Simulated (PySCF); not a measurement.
Calculated elemental compositions, with the atomic weights C 12.011, H 1.008, S 32.060, O 15.999, F 18.998, N 14.007.

Q: A compound of molar mass 70.13 g/mol holds 14.37 % hydrogen and 85.63 % carbon by mass. What is its formula?

A: Dividing out the atomic weights: H 10.00, C 5.00. So C5H10, 5 times the empirical formula CH2. One species with this formula is `C1CCCC1` (cyclopentane).

Q: A compound of molar mass 138.16 g/mol holds 23.16 % oxygen, 23.21 % sulfur, 13.75 % fluorine, 34.78 % carbon and 5.11 % hydrogen by mass. What is its formula?

A: Per cent/100 × molar mass / atomic weight: O 2.00, S 1.00, F 1.00, C 4.00, H 7.00. So C4H7FO2S. One species with this formula is `C[C@@H]1CS(=O)(=O)[C@H]1F`.

Q: A compound of molar mass 118.18 g/mol holds 8.53 % hydrogen and 91.47 % carbon by mass. What is its formula?

A: Atoms of each element: H 10.00, C 9.00. So C9H10. One species with this formula is indan (`c1ccc2c(c1)CCC2`).

Q: A compound of molar mass 119.17 g/mol holds 11.75 % nitrogen, 80.63 % carbon and 7.61 % hydrogen by mass. What is its formula?

A: Atoms of each element: N 1.00, C 8.00, H 9.00. So C8H9N. One species with this formula is `C/C=C/c1ccncc1`.

Cost: 4 timed runs behind this (inputs of 15 to 19 atoms) needed 39 s to 1.9 min of wall time each, on one thread (processor not recorded).
